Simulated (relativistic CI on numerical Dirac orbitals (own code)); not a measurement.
# One change at a time: Mt98+

Base calculation: Dirac-Coulomb-Breit CI, orbitals from a KLI potential per configuration, model QED (radiative potential, 1s self-energy scaled to tabulated hydrogen-like ionisation energies), unscaled Slater integrals.

CI space (outside the closed core [Ne]): 3s, 3p, 3d, 4s, 4p, 4d, 4f, 5s, 5p, 5d, 5f, 5g, 6s, 6p, 6d. Levels of other configurations are missing.

Variants: (1) configuration mixing switched off; (2) QED terms removed. Shifts of the energy above 3s 2S_1/2, in eV, for the lowest level and the first level of each name with at least 55 % of one term (blank where a level changes its place among those of its configuration and J or its character, or is not in the variant):

```
     Level     Base  Δ(1)   Δ(2)
 3s 2S_1/2      0.0   0.0    0.0
3p 2P°_1/2    297.2  +0.2  +18.0
3p 2P°_3/2   2937.9  -0.2  +18.7
 3d 2D_3/2   3239.2  -0.1  +24.5
 3d 2D_5/2   3735.5  -0.2  +23.6
 4s 2S_1/2   8821.7  -0.3  +14.7
4p 2P°_1/2   8941.0  -0.4  +21.9
4p 2P°_3/2  10016.9  -0.3  +22.0
 4d 2D_3/2  10130.6  -0.3  +24.3
 4d 2D_5/2  10345.2  -0.3  +24.0
4f 2F°_5/2  10397.0  -0.2  +24.5
4f 2F°_7/2  10491.7  -0.2  +24.3
 5s 2S_1/2  12669.7  -0.3  +19.6
5p 2P°_1/2  12728.3  -0.4  +23.2
5p 2P°_3/2  13265.0  -0.3  +23.2
 5d 2D_3/2  13320.4  -0.3  +24.3
 5d 2D_5/2  13430.9  -0.3  +24.2
5f 2F°_5/2  13457.0  -0.2  +24.5
5f 2F°_7/2  13505.8  -0.2  +24.4
 5g 2G_7/2  13509.2  -0.2  +24.4
 5g 2G_9/2  13537.7  -0.2  +24.4
 6s 2S_1/2  14676.6  -0.3  +21.7
```

At this charge energies of transitions that change n are usually good to better than 1 %, and those within a shell (Δn = 0) to a few per cent.

Ionisation energy from the two ground configurations alone: base 18899.7 eV; QED terms removed 18924.2 eV. The NIST ASD value (theoretical) is 18900 eV.

Timing: 3 timed runs behind this needed 0.29 to 0.73 s of wall time each, on one thread (processor not recorded).
